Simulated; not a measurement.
trans-W(py)2(CO)4 (C₁₄H₁₀N₂O₄W) was relaxed with r2SCAN-D4 (def2-SVP) in these states: charge +1 doublet, neutral singlet, neutral triplet. The geometries follow in no particular order.

In the def2 sets W takes a core potential; there is no spin–orbit coupling.

A:

Cartesian coordinates in Å:
```
W 0.000 0.000 -0.001
N -1.686 1.039 1.021
C -1.995 0.777 2.316
C -3.037 1.405 2.987
C -3.809 2.351 2.309
C -3.501 2.629 0.976
C -2.443 1.960 0.372
H -1.375 0.032 2.822
H -3.233 1.149 4.031
H -4.635 2.862 2.811
H -4.072 3.360 0.398
H -2.180 2.159 -0.670
N 1.687 -1.039 -1.021
C 2.008 -0.762 -2.310
C 3.051 -1.390 -2.980
C 3.809 -2.352 -2.309
C 3.487 -2.645 -0.982
C 2.430 -1.974 -0.378
H 1.398 -0.007 -2.812
H 3.259 -1.121 -4.019
H 4.636 -2.863 -2.810
H 4.047 -3.388 -0.409
H 2.157 -2.184 0.659
C 1.163 0.204 1.704
O 1.798 0.287 2.658
C -1.157 -0.208 -1.709
O -1.785 -0.296 -2.666
C 0.573 1.794 -0.870
O 0.869 2.781 -1.376
C -0.579 -1.789 0.873
O -0.882 -2.772 1.384
```

B:

```xyz
31

W    -0.001    0.000   -0.001
N     0.709    1.547   -1.440
C     1.595    1.248   -2.421
C     2.061    2.186   -3.336
C     1.607    3.505   -3.260
C     0.693    3.821   -2.252
C     0.273    2.828   -1.373
H     1.932    0.210   -2.455
H     2.776    1.871   -4.100
H     1.955    4.264   -3.966
H     0.298    4.833   -2.137
H    -0.441    3.046   -0.576
N    -0.709   -1.547    1.439
C    -1.812   -2.294    1.190
C    -2.285   -3.268    2.064
C    -1.606   -3.504    3.261
C    -0.468   -2.739    3.526
C    -0.056   -1.783    2.604
H    -2.322   -2.088    0.247
H    -3.182   -3.831    1.795
H    -1.953   -4.263    3.968
H     0.110   -2.873    4.444
H     0.829   -1.169    2.784
C     1.106   -1.561   -0.715
O     1.668   -2.534   -1.008
C    -1.279    1.185    1.063
O    -2.037    1.732    1.752
C    -1.418   -0.300   -1.440
O    -2.152   -0.356   -2.338
C     1.589    0.675    1.089
O     2.519    1.158    1.590
```

C:

```tsv
atom	x (Å)	y (Å)	z (Å)
W1	0.149	0.029	-0.075
N2	0.741	0.730	1.976
C3	1.987	1.199	2.214
C4	2.400	1.648	3.464
C5	1.503	1.620	4.534
C6	0.215	1.135	4.294
C7	-0.125	0.705	3.015
H8	2.667	1.207	1.358
H9	3.422	2.016	3.586
H10	1.799	1.966	5.528
H11	-0.533	1.086	5.088
H12	-1.125	0.324	2.796
N13	-0.723	-0.722	-1.955
C14	-1.344	0.113	-2.840
C15	-1.866	-0.316	-4.049
C16	-1.766	-1.669	-4.409
C17	-1.110	-2.531	-3.517
C18	-0.610	-2.034	-2.324
H19	-1.422	1.158	-2.534
H20	-2.349	0.413	-4.704
H21	-2.186	-2.038	-5.348
H22	-0.983	-3.592	-3.741
H23	-0.105	-2.688	-1.611
C24	2.008	0.351	-0.948
O25	3.049	0.528	-1.443
C26	-1.826	-0.405	0.515
O27	-2.937	-0.679	0.723
C28	-0.360	1.971	-0.441
O29	-0.612	3.097	-0.580
C30	0.815	-1.806	0.517
O31	1.230	-2.817	0.913
```

Question: Judge from the bond lengths which geometry belongs to which state (an estimate).

Answer: A is the charge +1 doublet (W1–C26 2.074 Å, W1–C24 2.074 Å, W1–C30 2.074 Å); B is the neutral singlet (W1–C26 2.042 Å, W1–C24 2.042 Å, W1–C30 2.042 Å); C is the neutral triplet (W1–C26 2.106 Å, W1–C24 2.079 Å, W1–C30 2.040 Å).

The restricted singlet is unstable towards broken spin symmetry in Hartree–Fock (as tested in another run); at r2SCAN-D4/def2-SVP this wasn't settled. At PBE0-D4/def2-TZVP a singlet lies 1.84 eV below the neutral triplet. The name describes the singlet; other states may take another shape.

Timing: 3 timed runs behind this (r2SCAN-D4/def2-SVP relaxation; inputs of 31 atoms) took 53 s to 2.1 min of wall time each, on one NVIDIA H100 GPU, with 2 threads of AMD EPYC 7R13. Launch command: `dft run in.yaml --threads 2 --pin off --events-out ev --progress --plain --max-ram 20480MiB --backend cuda --devices 0, --max-vram 18GiB`. The hosts and some GPUs were shared, and the program was a development build.
